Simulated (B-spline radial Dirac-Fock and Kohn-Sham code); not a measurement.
**Elastic scattering of 44.6 keV positrons by the Bh atom**

Method: relativistic (Dirac) partial waves in the static field of the Dirac-Fock atom, without polarisation or absorption potentials. Computed with an atomic code on a B-spline grid.

```
θ (°)  dσ/dΩ (a₀²/sr)  Sherman function
    0             648             0.000
    1             296             0.000
    2            90.7             0.000
    3            34.7             0.000
    5            8.05             0.000
    7            2.85             0.000
   10           0.941             0.001
   15           0.252             0.001
   20          0.0979             0.001
   25          0.0473             0.002
   30          0.0257             0.003
   40         0.00957             0.004
   50         0.00442             0.005
   60         0.00238             0.005
   70         0.00142             0.006
   80        0.000928             0.007
   90        0.000646             0.007
  100        0.000476             0.007
  110        0.000367             0.006
  120        0.000296             0.006
  130        0.000248             0.005
  140        0.000215             0.004
  150        0.000193             0.003
  160        0.000179             0.002
  170        0.000171             0.001
  180        0.000169             0.000
```

The total elastic cross section is 1.71 a₀², the first transport cross section 0.0169 a₀² and the second, weighted with (3/2) sin²θ, 0.0392 a₀². The mean deflection is ⟨1 − cos θ⟩ = 0.00989, and 0.12 % of the collisions scatter beyond 90°.
